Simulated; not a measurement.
C13H11Fe²⁺, that is [FeCp(C6H5CCH)]+ with one electron fewer. The state is a doublet with charge 2. Geometry r2SCAN-D4/def2-SVP, that of the charge +1 singlet; atoms count from 1.

Cartesian coordinates in Å:
```
Fe 0.237 0.098 0.340
C 1.613 1.355 1.204
C 0.505 2.102 0.697
C 0.408 1.850 -0.708
C 1.457 0.949 -1.068
C 2.202 0.642 0.113
H 1.937 1.315 2.245
H -0.166 2.730 1.283
H -0.354 2.245 -1.381
H 1.635 0.540 -2.065
H 3.054 -0.036 0.176
C -1.192 -0.973 -0.753
C -1.632 -0.798 -2.095
C -2.026 -0.667 -3.238
C -0.058 -1.797 -0.460
C 0.428 -1.904 0.865
C -0.196 -1.187 1.917
C -1.319 -0.367 1.639
C -1.812 -0.254 0.318
H -2.382 -0.562 -4.249
H 0.471 -2.283 -1.283
H 1.338 -2.478 1.060
H 0.230 -1.209 2.923
H -1.756 0.246 2.431
H -2.623 0.442 0.089
```

Single mean-field runs in def2-TZVP are fitted with def2-universal-jkfit.

Question: Estimate the Mulliken populations from the PBE0/def2-TZVP orbitals of the program.

Answer: 
| atom | charge (e) | spin (α − β) | d electrons |
| --- | --- | --- | --- |
| Fe1 | -0.08 | 1.25 | 6.71 |
| C2 | -0.05 | -0.05 | – |
| C3 | -0.02 | -0.04 | – |
| C4 | -0.06 | -0.05 | – |
| C5 | -0.04 | -0.05 | – |
| C6 | -0.02 | -0.04 | – |
| H7 | 0.21 | 0.00 | – |
| H8 | 0.21 | 0.00 | – |
| H9 | 0.22 | 0.00 | – |
| H10 | 0.21 | 0.00 | – |
| H11 | 0.21 | 0.00 | – |
| C12 | 0.26 | 0.00 | – |
| C13 | -0.18 | 0.00 | – |
| C14 | 0.07 | 0.07 | – |
| C15 | -0.08 | -0.04 | – |
| C16 | -0.04 | -0.01 | – |
| C17 | -0.05 | -0.02 | – |
| C18 | -0.02 | -0.01 | – |
| C19 | -0.07 | -0.04 | – |
| H20 | 0.26 | 0.00 | – |
| H21 | 0.22 | 0.00 | – |
| H22 | 0.21 | 0.00 | – |
| H23 | 0.21 | 0.00 | – |
| H24 | 0.21 | 0.00 | – |
| H25 | 0.22 | 0.00 | – |
Mulliken values depend strongly on the basis.

Question: Where does the spin sit?

Answer: Summed by element: Fe 1.25, C -0.26, H 0.01, of 1 unpaired in all. Largest on single atoms: Fe1 1.25, C14 0.07, C5 -0.05.

Question: And the Mayer bond orders between heavy atoms (over 0.3)?

Answer: Fe1–C2 0.50 (2.05 Å); Fe1–C3 0.51 (2.05 Å); Fe1–C4 0.54 (2.05 Å); Fe1–C5 0.54 (2.05 Å); Fe1–C6 0.52 (2.05 Å); Fe1–C15 0.41 (2.08 Å); Fe1–C16 0.39 (2.08 Å); Fe1–C17 0.37 (2.08 Å); Fe1–C18 0.38 (2.08 Å); Fe1–C19 0.41 (2.08 Å); C2–C3 1.18 (1.43 Å); C2–C6 1.17 (1.43 Å); C3–C4 1.14 (1.43 Å); C4–C5 1.13 (1.43 Å); C5–C6 1.15 (1.43 Å); C12–C13 1.38 (1.42 Å); C12–C15 1.07 (1.43 Å); C12–C19 1.08 (1.43 Å); C13–C14 2.55 (1.22 Å); C15–C16 1.20 (1.42 Å); C16–C17 1.18 (1.42 Å); C17–C18 1.18 (1.42 Å); C18–C19 1.21 (1.41 Å).
